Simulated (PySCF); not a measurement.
C$_{3}$H$_{2}$F$_{3}$, charge +1, singlet, at a GFN2-xTB geometry (a state made from the parent by changing its charge), atoms displaced at random by about 0.03 Å a coordinate; HF/6-31G, gradient run with PySCF.

Here is a job for PySCF.
```python
from pyscf import gto, scf

mol = gto.M(
    atom='''
C    -1.758308    0.071954   -0.715236
C    -0.681476    0.273335    0.140133
F    -0.734499    1.107311    1.167724
C     0.587208   -0.315458   -0.095268
F     0.844760   -1.124624   -1.071716
F     1.649898   -0.128058    0.691168
H    -1.677792   -0.516739   -1.545799
H    -2.674618    0.563706   -0.478500
''',
    basis='6-31g',
    charge=1,
    spin=0,
    verbose=3,
)

mf = scf.RHF(mol)
mf.conv_tol = 1e-11
mf.kernel()
g = mf.nuc_grad_method()
grad = g.kernel()
```

It wrote (shortened):

```
converged SCF energy = -412.551674114774
--------------- RHF gradients ---------------
         x                y                z
0 C    -0.0349207820    -0.0307667589    -0.0640648670
1 C    -0.0046259509     0.0274246230     0.0503742052
2 F     0.0033858481    -0.0119798372    -0.0199195995
3 C    -0.0160643369    -0.0101999868    -0.0307172062
4 F     0.0067245550    -0.0023100102     0.0013540100
5 F     0.0403629217     0.0015119723     0.0241402639
6 H    -0.0013998368     0.0284420378     0.0376390203
7 H     0.0065375817    -0.0021220400     0.0011941732
----------------------------------------------
```
